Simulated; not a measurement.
All-electron atom: Am III in [Rn] 5f7.

All-electron calculation, Dirac Kohn-Sham, LDA (Slater exchange, Perdew-Wang correlation), spin-unpolarised, spherical densities, finite nucleus; open shells fill j = l - 1/2 first; Fermi nuclear charge, rms radius 5.9048 fm. Program: a radial shooting solver on a logarithmic mesh with Libxc functionals.

Energy parts (hartree):
| part | energy |
|---|---|
| total | -30480.4687 |
| kinetic | 37926.5201 |
| electron-nucleus | -79198.4812 |
| Hartree | 11284.2364 |
| exchange-correlation | -492.7439 |

Orbitals (lengths in bohr, moments of r in powers of bohr; r(90%) holds 90 % of the orbital's charge):
orbital  occ.  eigenvalue (hartree)   <1/r>       <r^4>      <r>  r(90%)
1s1/2       2             -4593.648   129.7   1.656e-07  0.01303  0.0242
2s1/2       2             -868.9772   33.04  0.00002208  0.05383  0.0854
2p1/2       2             -840.1941   33.06  0.00001246  0.04334  0.0737
2p3/2       4             -675.2093   23.65  0.00002485  0.05399  0.0878
3s1/2       2             -221.9251   11.98   0.0007842   0.1403   0.207
3p1/2       2             -208.5272   11.91   0.0006590   0.1315   0.199
3p3/2       4             -170.1990   9.413    0.001089   0.1506   0.226
3d3/2       4             -148.7179   9.319   0.0006828   0.1295   0.201
3d5/2       6             -141.0753   8.833   0.0007868   0.1351   0.209
4s1/2       2             -57.87242   5.144     0.01567   0.3041   0.436
4p1/2       2             -51.72524   5.041     0.01577   0.3016   0.437
4p3/2       4             -41.56118   4.180     0.02481   0.3390   0.490
4d3/2       4             -31.70891   4.006     0.02551   0.3343   0.495
4d5/2       6             -29.85846   3.834     0.02885   0.3453   0.510
4f5/2       6             -16.87612   3.581     0.02903   0.3314   0.512
4f7/2       8             -16.38052   3.517     0.03079   0.3368   0.520
5s1/2       2             -13.36501   2.311      0.2707   0.6268   0.885
5p1/2       2             -10.90471   2.201      0.3196   0.6490   0.924
5p3/2       4              -8.39068   1.875      0.5103   0.7294    1.04
5d3/2       4              -4.76938   1.653      0.8394   0.8097    1.18
5d5/2       6              -4.39585   1.586      0.9662   0.8381    1.22
6s1/2       2              -2.35550  0.9622       6.746    1.391    1.98
6p1/2       2              -1.64227  0.8502       11.05    1.555    2.24
6p3/2       4              -1.24946  0.7120       20.39    1.809    2.62
5f5/2       6              -0.60602   1.030       10.52    1.313    2.15
5f7/2       1              -0.56330  0.9969       12.52    1.361    2.24

The highest occupied level is 5f7/2 at -15.328 eV. The density falls to 0.001 e/bohr^3 at r = 3.71 bohr.

Run time: the run behind this took 0.22 s of wall time on one thread (processor not recorded).
